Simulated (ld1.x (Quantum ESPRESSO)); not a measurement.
Cm: variants of one RRKJ potential

Base potential:

curium (Cm), norm-conserving RRKJ (Kleinman–Bylander form), made with ld1.x (Quantum ESPRESSO) 7.5 (LDA (PZ), scalar-relativistic). Core [Xe] 4f14 5d10, reference 5f7 6s2 6p6 6d1 7s1 7p0 (charge +1). Waves: 6s (bound): rc 2.20 bohr; 6p (bound): rc 2.20 bohr; 5f (bound): rc 1.40 bohr; 6d (bound): rc 3.80 bohr. Local part: the d channel. Core correction: none. rho0 = 0.02.

Occupied shells without a wave of their own: 7s. They enter only through the test configuration that unscreens the potential.

All-electron outer shells of the reference configuration (LDA (PZ), scalar-relativistic, ld1.x):

| shell | level (eV) | outermost node (bohr) | outermost maximum (bohr) |
| --- | --- | --- | --- |
| 5p | -253.93 | 0.38 | 0.65 |
| 5d | -127.53 | 0.40 | 0.73 |
| 6s | -62.80 | 0.71 | 1.23 |
| 6p | -32.60 | 0.82 | 1.49 |
| 5f | -13.42 | 0.40 | 0.91 |
| 7s | -10.19 | 1.60 | 3.07 |
| 6d | -8.10 | 0.98 | 2.19 |
| 7p | -5.63 | 2.03 | 4.20 |

Cutoffs, loose and tight: the cutoffs (Ry, on a coarse ladder) from which the occupation-weighted sum of valence levels, in a spherical-Bessel basis at the reference potential, stays within 10 and 1 mRy of its value at 400 Ry. They do not see the model core or the augmentation charge, which bear on the density cutoff. Test errors are all-electron minus pseudo excitation energies from the reference, over the configurations 5f7 6s2 6p6 6d1 7s2 7p0; 5f7 6s2 6p6 6d1 7s0 7p0; 5f7 6s2 6p6 6d0 7s0 7p0; 5f7 6s2 6p6 6d1 7s0 7p2; 5f7 6s2 6p5 6d1 7s2 7p0; 5f7 6s2 6p6 6d1 7s1 7p1; 5f7 6s2 6p6 6d2 7s0 7p0 (two spin-polarised tests are not counted in the largest error). A dash means not determined; rows that change the core or the reference have their own tests.

On the changes marked as counting shells twice: ld1.x takes every shell without a wave as core, so the model core holds the marked electrons as well and exchange and correlation see them twice. This cancels in the reference configuration, but the file is broken for other ones, and its errors say nothing about a proper core correction.

```tsv
change	outcome	cutoff, loose	cutoff, tight	bound ghosts	largest test error (meV)
base	generated, misses its reference levels by 1.19 eV	100 Ry	140 Ry	none	-2032
local potential all-electron potential smoothed inside 3.30 bohr (lloc = -2)	generated, misses its reference levels by 1.20 eV	100 Ry	140 Ry	none	+1912
core correction a·sin(br)/r model core inside 1.56 bohr (7s counted twice)	generated, misses its reference levels by 1.19 eV	100 Ry	140 Ry	none	-2385
wave 6p (bound): rc 2.20 bohr becomes 6p (bound): rc 3.30 bohr	generated, misses its reference levels by 1.19 eV	100 Ry	140 Ry	none	-2034
fully relativistic	generated, misses its reference levels by 1.18 eV	100 Ry	140 Ry	none	-1987
functional revPBE	generated, misses its reference levels by 1.24 eV	100 Ry	140 Ry	none	-2158
```

(1) What comes out with this change to the base: wave 5f (bound): rc 1.40 bohr becomes 5f (bound): rc 1.14 bohr?

(2) What comes out with this change to the base: wave 6d (bound): rc 3.80 bohr becomes 6d (bound): rc 4.40 bohr?

Results:

(1) outcome: generated, misses its reference levels by 1.19 eV; cutoff, loose: 140 Ry; cutoff, tight: 160 Ry; bound ghosts: none; largest test error (meV): -2032.

(2) outcome: generated, misses its reference levels by 1.15 eV; cutoff, loose: 100 Ry; cutoff, tight: 140 Ry; bound ghosts: none; largest test error (meV): -1867.

Run times: 8 timed runs behind this needed 2.5 to 3 s of wall time each (median 3 s), on one thread (processor not recorded).
